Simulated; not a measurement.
Mn V, 21 electrons, occupied as [Ar] 3d3.

Calculated with a radial shooting solver on a logarithmic mesh with Libxc functionals: non-relativistic Kohn-Sham, AM05, spin-polarised, spherical densities, point nucleus; open shells are filled with parallel spins first.

Energy parts (hartree):
| part | energy |
|---|---|
| total | -1144.74845 |
| kinetic | 1143.53359 |
| electron-nucleus | -2677.43808 |
| Hartree | 437.17607 |
| exchange-correlation | -48.02003 |

Orbitals (lengths in bohr, moments of r in powers of bohr):
orbital  occ.  eigenvalue (hartree)   <1/r>
1s up       1             -235.8992   24.48
1s down     1             -235.8992   24.48
2s up       1             -29.10482   5.209
2s down     1             -29.03676   5.218
2p up       3             -25.27641   5.161
2p down     3             -25.22533   5.170
3s up       1              -5.21338   1.679
3s down     1              -5.07303   1.670
3p up       3              -4.10323   1.571
3p down     3              -3.96426   1.560
3d up       3              -2.29841   1.323
3d down     0              -2.16074   1.304
4s up       0              -1.54065  0.6289
4s down     0              -1.49471  0.6107
4p up       0              -1.25912  0.5646

The highest occupied level is 3d up at -62.543 eV. Spin moment in Bohr magnetons: 3.

The calculation behind this took 0.23 s (wall time) on one thread (processor not recorded).
